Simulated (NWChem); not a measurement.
```tsv
	SMILES	formula	geometry optimised at
A	[SH][SnH]	SnH2S, singlet	PBE0/def2-SVP
B	[Cl][Bi]([OH])[OH]	BiH2O2Cl	PBE0/def2-SVP
C	[CH3][Ge][I]	CH3GeI, singlet	PBE0/def2-SVP
D	[F][Sn][SH]	SnHSF, singlet	PBE0/def2-SVP
```

**Question.** Rank by vertical ionisation energy (ΔSCF), lowest first, as NWChem gives it at PBE/def2-SVP; def2 core potentials past Kr. Flexible species stand in one conformer each, which need not be the lowest.

**Answer.** C (8.43 eV), A (8.81 eV), D (9.38 eV), B (9.83 eV)
